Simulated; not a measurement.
Values are calculated unless marked as measured or tabulated.
Polarisability of the plutonium ion Pu+, [Rn] 5f6 7s1, at imaginary frequency. Level of theory: scalar-relativistic Kohn-Sham, LB94 model potential, spin-polarised, spherical densities, finite nucleus; open shells are filled with parallel spins first (spin-orbit coupling, left out, can overturn this in heavy ions); Fermi nuclear charge, rms radius 5.8948 fm (a radial shooting solver on a logarithmic mesh with Libxc functionals). Response by self-consistent Sternheimer equations with the Hartree and adiabatic LDA kernel, the relativistic mass of each level held fixed and spin-orbit coupling left out.

w (hartree),alpha1(iw) (bohr^3)
0.00266,48.57
0.0143,48.32
0.0360,46.98
0.0697,43.22
0.118,36.30
0.186,27.67
0.280,19.90
0.413,14.21
0.605,10.22
0.892,7.202
1.35,4.734
2.12,2.769
3.59,1.368
6.94,0.5113
17.5,0.1142

Static values: alpha1 = 48.58 bohr^3 (7.198 angstrom^3; uncoupled 91.98).

Timing: the run behind this took 2.6 s (wall time) on one thread (processor not recorded).
